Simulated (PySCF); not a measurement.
Molecule: trimethylphosphine selenide (SMILES CP(C)(C)=[Se]).

Atoms are numbered as in `[CH3:1][P:2]([CH3:3])([CH3:4])=[Se:5]`; H(Xn) means a hydrogen on atom n.

Geometry PBE0-D3(BJ)/def2-SVP throughout; GIAO in PySCF, gas phase, one conformer, non-relativistic; equivalent atoms averaged; functional PBE0.

**Question.** How do the absolute shieldings σ depend on the basis set? (ppm; last column core-seconds on 1 thread of an Intel Xeon 6975P-C, shared host)

**Answer.** 
```tsv
basis set	functions	C1/C3/C4	P2	Se5	H(C1)/H(C3)/H(C4)	core-s
STO-3G	51	219.2	617.9	2540.7	31.60	3.5
6-31G	85	176.2	425.0	2215.8	31.41	6.9
6-31G*	110	170.9	360.1	2254.4	30.65	8.7
cc-pVDZ	132	171.7	366.1	2210.0	29.84	11
def2-SVP	137	168.8	369.8	2193.1	29.89	10
def2-TZVP	232	160.0	260.0	2163.2	29.91	24
```

**Question.** Which nucleus moves most, in ppm?

**Answer.** Se5 (selenium bonded to P): from 2163.2 ppm with def2-TZVP to 2540.7 ppm with STO-3G. The smallest spread is 1.76 ppm, at H(C1)/H(C3)/H(C4). Proton shifts span only some 12 ppm, so a few tenths of a ppm matter as much there as several ppm in carbon.

**Question.** Taking the largest basis, def2-TZVP (232 functions), as the yardstick, rank the others by their worst heavy-atom deviation.

**Answer.** 6-31G* 100.1 ppm (110 functions), cc-pVDZ 106.1 ppm (132 functions), def2-SVP 109.9 ppm (137 functions), 6-31G 165.0 ppm (85 functions), STO-3G 377.5 ppm (51 functions).

Relativistic effects, spin–orbit coupling among them, are left out; they matter for Se and for the light atoms bonded to it.

A small basis that lands close on one nucleus may do so by chance; judge by the trend and by all nuclei.
